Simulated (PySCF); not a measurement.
PySCF input for 1-ethenyl-1-fluorocyclopropane (C₅H₇F), SMILES C=CC1(F)CC1, r2SCAN/def2-TZVP. Geometry: PBE0-D3(BJ)/def2-SVP. The values are those of a single conformer.

```python
import numpy as np
from pyscf import gto, scf, dft, lo
from pyscf.data import radii
from pyscf.prop.polarizability import rks as pol

mol = gto.M(
    atom='''
    C     0.16221961   -2.23278579   -0.00000000
    C     0.70009946   -1.01294579    0.00000000
    C    -0.08140369    0.23598150   -0.00000000
    F    -1.42816213    0.03117826   -0.00000000
    C     0.38622033    1.44513241    0.75154319
    C     0.38622034    1.44513241   -0.75154319
    H    -0.92205013   -2.36633437   -0.00000000
    H     0.78944429   -3.12661281    0.00000000
    H     1.78741347   -0.88022377    0.00000001
    H    -0.39720380    2.01721583    1.25439406
    H     1.33646140    1.38752326    1.28852156
    H     1.33646141    1.38752326   -1.28852155
    H    -0.39720379    2.01721583   -1.25439407
    ''',
    basis='def2-TZVP',
    charge=0,
    spin=0,
    symmetry=True,
    max_memory=1600,
    verbose=4,
)
mf = dft.RKS(mol, xc='r2scan').density_fit(auxbasis='def2-universal-jkfit')
mf.grids.level = 4
mf.conv_tol = 1e-10
mf.max_cycle = 100
mf.kernel()
mf.analyze()

# [left out here: the lines that compute and print the populations, bond orders and multipoles]
```

It prints:

```
PySCF version 2.14.0

[INPUT] verbose = 4
[INPUT] num. atoms = 13
[INPUT] num. electrons = 46
[INPUT] charge = 0
[INPUT] spin (= nelec alpha-beta = 2S) = 0
[INPUT] symmetry True subgroup None
[INPUT] Mole.unit = angstrom
[INPUT] Symbol           X                Y                Z      unit          X                Y                Z       unit  Magmom
[INPUT]  1 C      0.162219610000  -2.232785790000   0.000000000000 AA    0.306550634934  -4.219353637921   0.000000000000 Bohr   0.0
[INPUT]  2 C      0.700099460000  -1.012945790000   0.000000000000 AA    1.322996239356  -1.914190122131   0.000000000000 Bohr   0.0
[INPUT]  3 C     -0.081403690000   0.235981500000   0.000000000000 AA   -0.153830679629   0.445940405464   0.000000000000 Bohr   0.0
[INPUT]  4 F     -1.428162130000   0.031178260000   0.000000000000 AA   -2.698835287175   0.058918372440   0.000000000000 Bohr   0.0
[INPUT]  5 C      0.386220330000   1.445132410000   0.751543190000 AA    0.729850647439   2.730904468633   1.420210799882 Bohr   0.0
[INPUT]  6 C      0.386220340000   1.445132410000  -0.751543190000 AA    0.729850666336   2.730904468633  -1.420210799882 Bohr   0.0
[INPUT]  7 H     -0.922050130000  -2.366334370000   0.000000000000 AA   -1.742422218820  -4.471723878445   0.000000000000 Bohr   0.0
[INPUT]  8 H      0.789444290000  -3.126612810000   0.000000000000 AA    1.491833498702  -5.908441908457   0.000000000000 Bohr   0.0
[INPUT]  9 H      1.787413470000  -0.880223770000   0.000000010000 AA    3.377721929658  -1.663381853632   0.000000018897 Bohr   0.0
[INPUT] 10 H     -0.397203800000   2.017215830000   1.254394060000 AA   -0.750606397637   3.811985452837   2.370461225681 Bohr   0.0
[INPUT] 11 H      1.336461400000   1.387523260000   1.288521560000 AA    2.525546022053   2.622038952864   2.434952853997 Bohr   0.0
[INPUT] 12 H      1.336461410000   1.387523260000  -1.288521550000 AA    2.525546040950   2.622038952864  -2.434952835100 Bohr   0.0
[...]
MO #219 (A' #135), energy= 8.53321614736214 occ= 0
MO #220 (A" #85), energy= 8.90868653622688 occ= 0
MO #221 (A' #136), energy= 9.08085421503226 occ= 0
MO #222 (A' #137), energy= 9.13053267686262 occ= 0
MO #223 (A' #138), energy= 22.2090821376371 occ= 0
MO #224 (A' #139), energy= 22.4115552282416 occ= 0
MO #225 (A" #86), energy= 22.4254614289757 occ= 0
MO #226 (A' #140), energy= 22.6982652841883 occ= 0
MO #227 (A' #141), energy= 22.8264315398821 occ= 0
MO #228 (A' #142), energy= 57.3662133686088 occ= 0
 ** Mulliken pop on meta-lowdin orthogonal AOs  **
 ** Mulliken pop  **
pop of  0 C 1s            1.99990
pop of  0 C 2s            1.02982
pop of  0 C 3s            0.00363
pop of  0 C 4s            0.00070
pop of  0 C 5s            0.00007
pop of  0 C 2px           1.11242
pop of  0 C 2py           1.07457
pop of  0 C 2pz           1.03360
pop of  0 C 3px           0.00423
pop of  0 C 3py           0.00550
pop of  0 C 3pz           0.00482
pop of  0 C 4px           0.00042
pop of  0 C 4py           0.00093
pop of  0 C 4pz           0.00044
pop of  0 C 3dxy          0.00150
pop of  0 C 3dyz          0.00044
pop of  0 C 3dz^2         0.00206
pop of  0 C 3dxz          0.00013
pop of  0 C 3dx2-y2       0.00138
pop of  0 C 4dxy          0.00041
pop of  0 C 4dyz          0.00009
pop of  0 C 4dz^2         0.00004
pop of  0 C 4dxz          0.00001
pop of  0 C 4dx2-y2       0.00031
pop of  0 C 4f-3          0.00020
pop of  0 C 4f-2          0.00000
pop of  0 C 4f-1          0.00048
pop of  0 C 4f+0          0.00027
pop of  0 C 4f+1          0.00048
pop of  0 C 4f+2          0.00000
pop of  0 C 4f+3          0.00106
pop of  1 C 1s            1.99991
pop of  1 C 2s            0.99485
pop of  1 C 3s            0.00390
pop of  1 C 4s            0.00037
pop of  1 C 5s            0.00009
pop of  1 C 2px           1.07525
pop of  1 C 2py           1.02842
pop of  1 C 2pz           0.99871
pop of  1 C 3px           0.00445
pop of  1 C 3py           0.00455
pop of  1 C 3pz           0.00262
pop of  1 C 4px           0.00071
pop of  1 C 4py           0.00075
pop of  1 C 4pz           0.00032
pop of  1 C 3dxy          0.00165
pop of  1 C 3dyz          0.00132
pop of  1 C 3dz^2         0.00206
pop of  1 C 3dxz          0.00013
pop of  1 C 3dx2-y2       0.00108
pop of  1 C 4dxy          0.00036
pop of  1 C 4dyz          0.00010
pop of  1 C 4dz^2         0.00006
pop of  1 C 4dxz          0.00012
pop of  1 C 4dx2-y2       0.00078
pop of  1 C 4f-3          0.00028
pop of  1 C 4f-2          0.00003
pop of  1 C 4f-1          0.00058
pop of  1 C 4f+0          0.00033
pop of  1 C 4f+1          0.00051
pop of  1 C 4f+2          0.00008
pop of  1 C 4f+3          0.00109
pop of  2 C 1s            1.99992
pop of  2 C 2s            0.90312
pop of  2 C 3s            0.00500
pop of  2 C 4s            0.00039
pop of  2 C 5s            0.00013
pop of  2 C 2px           0.69040
pop of  2 C 2py           0.94602
pop of  2 C 2pz           1.10783
pop of  2 C 3px           0.00787
pop of  2 C 3py           0.00469
pop of  2 C 3pz           0.00307
pop of  2 C 4px           0.00040
pop of  2 C 4py           0.00046
pop of  2 C 4pz           0.00014
pop of  2 C 3dxy          0.00388
pop of  2 C 3dyz          0.00156
pop of  2 C 3dz^2         0.00173
pop of  2 C 3dxz          0.00339
pop of  2 C 3dx2-y2       0.00216
pop of  2 C 4dxy          0.00044
pop of  2 C 4dyz          0.00017
pop of  2 C 4dz^2         0.00015
pop of  2 C 4dxz          0.00008
pop of  2 C 4dx2-y2       0.00088
pop of  2 C 4f-3          0.00050
pop of  2 C 4f-2          0.00011
pop of  2 C 4f-1          0.00053
pop of  2 C 4f+0          0.00035
pop of  2 C 4f+1          0.00031
pop of  2 C 4f+2          0.00007
pop of  2 C 4f+3          0.00113
pop of  3 F 1s            1.99996
pop of  3 F 2s            1.84340
pop of  3 F 3s            0.00422
pop of  3 F 4s            0.00051
pop of  3 F 5s            0.00002
pop of  3 F 2px           1.54028
pop of  3 F 2py           1.94487
pop of  3 F 2pz           1.95405
pop of  3 F 3px           0.00125
pop of  3 F 3py           0.00380
pop of  3 F 3pz           0.00282
pop of  3 F 4px           0.00017
pop of  3 F 4py           0.00024
pop of  3 F 4pz           0.00023
pop of  3 F 3dxy          0.00131
pop of  3 F 3dyz          0.00010
pop of  3 F 3dz^2         0.00103
pop of  3 F 3dxz          0.00115
pop of  3 F 3dx2-y2       0.00259
pop of  3 F 4dxy          0.00016
pop of  3 F 4dyz          0.00002
pop of  3 F 4dz^2         0.00013
pop of  3 F 4dxz          0.00009
pop of  3 F 4dx2-y2       0.00028
pop of  3 F 4f-3          0.00006
pop of  3 F 4f-2          0.00001
pop of  3 F 4f-1          0.00001
pop of  3 F 4f+0          0.00002
pop of  3 F 4f+1          0.00007
pop of  3 F 4f+2          0.00003
pop of  3 F 4f+3          0.00009
pop of  4 C 1s            1.99991
pop of  4 C 2s            1.00980
pop of  4 C 3s            0.00271
pop of  4 C 4s            0.00131
pop of  4 C 5s            0.00011
pop of  4 C 2px           1.13596
pop of  4 C 2py           1.08760
pop of  4 C 2pz           0.99602
pop of  4 C 3px           0.00305
pop of  4 C 3py           0.00274
pop of  4 C 3pz           0.00418
pop of  4 C 4px           0.00054
pop of  4 C 4py           0.00037
pop of  4 C 4pz           0.00023
pop of  4 C 3dxy          0.00102
pop of  4 C 3dyz          0.00207
pop of  4 C 3dz^2         0.00235
pop of  4 C 3dxz          0.00056
pop of  4 C 3dx2-y2       0.00144
pop of  4 C 4dxy          0.00035
pop of  4 C 4dyz          0.00018
pop of  4 C 4dz^2         0.00023
pop of  4 C 4dxz          0.00041
pop of  4 C 4dx2-y2       0.00026
pop of  4 C 4f-3          0.00019
pop of  4 C 4f-2          0.00057
pop of  4 C 4f-1          0.00035
pop of  4 C 4f+0          0.00046
pop of  4 C 4f+1          0.00010
pop of  4 C 4f+2          0.00063
pop of  4 C 4f+3          0.00031
pop of  5 C 1s            1.99991
pop of  5 C 2s            1.00980
pop of  5 C 3s            0.00271
pop of  5 C 4s            0.00131
pop of  5 C 5s            0.00011
pop of  5 C 2px           1.13596
pop of  5 C 2py           1.08760
pop of  5 C 2pz           0.99602
pop of  5 C 3px           0.00305
pop of  5 C 3py           0.00274
pop of  5 C 3pz           0.00418
pop of  5 C 4px           0.00054
pop of  5 C 4py           0.00037
pop of  5 C 4pz           0.00023
pop of  5 C 3dxy          0.00102
pop of  5 C 3dyz          0.00207
pop of  5 C 3dz^2         0.00235
pop of  5 C 3dxz          0.00056
pop of  5 C 3dx2-y2       0.00144
pop of  5 C 4dxy          0.00035
pop of  5 C 4dyz          0.00018
pop of  5 C 4dz^2         0.00023
pop of  5 C 4dxz          0.00041
pop of  5 C 4dx2-y2       0.00026
pop of  5 C 4f-3          0.00019
pop of  5 C 4f-2          0.00057
pop of  5 C 4f-1          0.00035
pop of  5 C 4f+0          0.00046
pop of  5 C 4f+1          0.00010
pop of  5 C 4f+2          0.00063
pop of  5 C 4f+3          0.00031
pop of  6 H 1s            0.85952
pop of  6 H 2s            0.00547
pop of  6 H 3s            0.00258
pop of  6 H 2px           0.00077
pop of  6 H 2py           0.00007
pop of  6 H 2pz           0.00031
pop of  7 H 1s            0.86521
pop of  7 H 2s            0.00519
pop of  7 H 3s            0.00238
pop of  7 H 2px           0.00026
pop of  7 H 2py           0.00054
pop of  7 H 2pz           0.00034
pop of  8 H 1s            0.87302
pop of  8 H 2s            0.00482
pop of  8 H 3s            0.00240
pop of  8 H 2px           0.00080
pop of  8 H 2py           0.00008
pop of  8 H 2pz           0.00028
pop of  9 H 1s            0.85322
pop of  9 H 2s            0.00533
pop of  9 H 3s            0.00257
pop of  9 H 2px           0.00041
pop of  9 H 2py           0.00035
pop of  9 H 2pz           0.00033
pop of  10 H 1s           0.86400
pop of  10 H 2s           0.00466
pop of  10 H 3s           0.00238
pop of  10 H 2px          0.00052
pop of  10 H 2py          0.00024
pop of  10 H 2pz          0.00035
pop of  11 H 1s           0.86400
pop of  11 H 2s           0.00466
pop of  11 H 3s           0.00238
pop of  11 H 2px          0.00052
pop of  11 H 2py          0.00024
pop of  11 H 2pz          0.00035
pop of  12 H 1s           0.85322
pop of  12 H 2s           0.00533
pop of  12 H 3s           0.00257
pop of  12 H 2px          0.00041
pop of  12 H 2py          0.00035
pop of  12 H 2pz          0.00033
 [note: PySCF takes these on meta-Lowdin orbitals]
 ** Mulliken atomic charges  **
charge of    0C =     -0.27994
charge of    1C =     -0.12545
charge of    2C =      0.31310
charge of    3F =     -0.30298
charge of    4C =     -0.25600
charge of    5C =     -0.25600
charge of    6H =      0.13128
charge of    7H =      0.12608
charge of    8H =      0.11860
charge of    9H =      0.13779
charge of   10H =      0.12786
charge of   11H =      0.12786
charge of   12H =      0.13779
Dipole moment(X, Y, Z, Debye):  1.46737,  0.78793,  0.00000
Mulliken charges [-0.272  -0.2267  0.4161 -0.2306 -0.2625 -0.2625  0.1317  0.1217  0.1103
  0.1243  0.1129  0.1129  0.1243] spin [0. 0. 0. 0. 0. 0. 0. 0. 0. 0. 0. 0. 0.]
lowdin charges [-0.2041 -0.173  -0.3608  0.1668 -0.1927 -0.1927  0.1282  0.1238  0.1505
  0.1418  0.1351  0.1351  0.1418] spin [0. 0. 0. 0. 0. 0. 0. 0. 0. 0. 0. 0. 0.]
meta_lowdin charges [-0.2799 -0.1254  0.3131 -0.303  -0.256  -0.256   0.1313  0.1261  0.1186
  0.1378  0.1279  0.1279  0.1378] spin [0. 0. 0. 0. 0. 0. 0. 0. 0. 0. 0. 0. 0.]
IAO charges [-0.3335 -0.1571  0.3144 -0.3102 -0.3141 -0.3141  0.1604  0.1555  0.1481
  0.1683  0.157   0.157   0.1683] spin [0. 0. 0. 0. 0. 0. 0. 0. 0. 0. 0. 0. 0.]
bond order C1-C2: Mayer 1.923, Wiberg (Lowdin) 2.146
bond order C1-C3: Mayer -0.009, Wiberg (Lowdin) 0.245
bond order C2-C3: Mayer 0.982, Wiberg (Lowdin) 1.197
bond order C2-F4: Mayer -0.057, Wiberg (Lowdin) 0.105
bond order C3-F4: Mayer 1.047, Wiberg (Lowdin) 1.625
bond order C2-C5: Mayer 0.027, Wiberg (Lowdin) 0.139
bond order C3-C5: Mayer 0.913, Wiberg (Lowdin) 1.182
bond order C2-C6: Mayer 0.027, Wiberg (Lowdin) 0.139
bond order C3-C6: Mayer 0.913, Wiberg (Lowdin) 1.182
bond order C5-C6: Mayer 0.971, Wiberg (Lowdin) 1.282
bond order C1-H7: Mayer 0.954, Wiberg (Lowdin) 0.884
bond order C2-H7: Mayer 0.013, Wiberg (Lowdin) 0.118
bond order C1-H8: Mayer 0.962, Wiberg (Lowdin) 0.890
bond order C2-H8: Mayer -0.001, Wiberg (Lowdin) 0.124
bond order C1-H9: Mayer 0.015, Wiberg (Lowdin) 0.110
bond order C2-H9: Mayer 0.936, Wiberg (Lowdin) 0.814
bond order C5-H10: Mayer 0.956, Wiberg (Lowdin) 0.858
bond order C5-H11: Mayer 0.950, Wiberg (Lowdin) 0.865
bond order C6-H12: Mayer 0.950, Wiberg (Lowdin) 0.865
bond order C6-H13: Mayer 0.956, Wiberg (Lowdin) 0.858
dipole / D [1.4674 0.7879 0.    ] traceless quadrupole (Buckingham) / D A [[ 0.1043 -0.7188  0.    ]
 [-0.7188  2.1876 -0.    ]
 [ 0.     -0.     -2.2919]]
ESP charges [-0.4587 -0.3072  0.4614 -0.2238 -0.3436 -0.3436  0.2115  0.1998  0.2052
  0.1587  0.1409  0.1409  0.1587]
Isotropic polarizability 60.7354259286
Polarizability anisotropy 29.9586503336
```

The run converged. The polarizabilities are in bohr³. The printed anisotropy is formed from the diagonal elements alone (52.75, 80.58 and 48.87 bohr³) and leaves out the xy element (3.71 bohr³), so it depends on the orientation of the axes and lies slightly below the rotation-invariant value.
